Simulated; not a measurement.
Two isomers of C2H8FNSi: A = `FCNC[SiH3]`, B = `C[SiH2]NCF`.

Calculated with an electronic-structure code (gas phase, PBE0-D4/def2-TZVP geometries, no zero-point term in ΔE). CCSD(T)/CBS adds triple-zeta CCSD(T) − MP2 to the extrapolated MP2 energy (def2 sets, frozen cores). DFT in def2-TZVPP. Each species was taken in one conformer, which may not be the lowest.

A:

Z-matrix (Å, degrees):
```
C
N 1 1.400
F 1 1.407 2 113.5
H 1 1.092 2 110.2 3 119.0
H 1 1.093 2 110.1 3 -118.5
C 2 1.454 1 116.5 3 62.8
H 2 1.011 1 111.8 3 -68.3
Si 6 1.884 2 111.1 1 174.4
H 6 1.099 2 113.2 1 -61.2
H 6 1.096 2 108.4 1 56.4
H 8 1.485 6 110.8 2 -65.4
H 8 1.487 6 109.7 2 173.5
H 8 1.489 6 109.3 2 54.2
```

B:

```xyz
13

C    -1.109    1.309   -0.509
Si    0.335    0.279   -1.077
N     1.073   -0.487    0.299
C     0.356   -1.104    1.335
F    -0.193   -2.341    0.962
H    -1.913    0.687   -0.109
H    -0.810    2.028    0.257
H    -1.517    1.864   -1.357
H    -0.134   -0.685   -2.114
H     1.403    1.111   -1.693
H     1.999   -0.868    0.171
H     0.999   -1.310    2.195
H    -0.489   -0.483    1.641
```

**Question.** Which isomer does CCSD(T)/CBS put lower? Give the gap. (An estimate is asked.)

**Answer.** The calculation gave: B, by 31.2 kcal/mol.

**Question.** Give E(B) − E(A) in kcal/mol with CCSD/def2-TZVPP, ωB97M-V, CCSD(T)/def2-TZVPP, r2SCAN-D4, PBE0-D4, HF/def2-TZVPP, MP2/def2-TZVPP. (Best estimate.)

**Answer.** The calculation gave: CCSD/def2-TZVPP -30.9, ωB97M-V -31.0, CCSD(T)/def2-TZVPP -30.7, r2SCAN-D4 -31.3, PBE0-D4 -30.0, HF/def2-TZVPP -31.1, MP2/def2-TZVPP -32.1. None reverses the order clearly.

Largest T1 diagnostic: 0.011.

From PBE to PBE0 (25 % exact exchange), in def2-TZVPP and without D4, E(B) − E(A) moves by −1.0 kcal/mol.

Wall times of runs on species here (13 atoms): PBE0-D4/def2-TZVPP single point (2 runs), 2.8 to 3.6 s each; r2SCAN-D4/def2-TZVPP single point (2 runs), 4.5 to 6 s each; wB97M-V/def2-TZVPP single point (2 runs), 11 to 14 s each; PBE0-D4/def2-TZVP relaxation (2 runs), 25 to 48 s each; CCSD(T)/def2-TZVPP single point (2 runs), 3.5 to 4.9 min each; PBE0-D4/def2-TZVP vibrational analysis, 6.8 min. They ran on 4 threads of Arm Neoverse V1 or Arm Neoverse V2 (where recorded). Some hosts were shared, so the times are rough. The program was a development build.
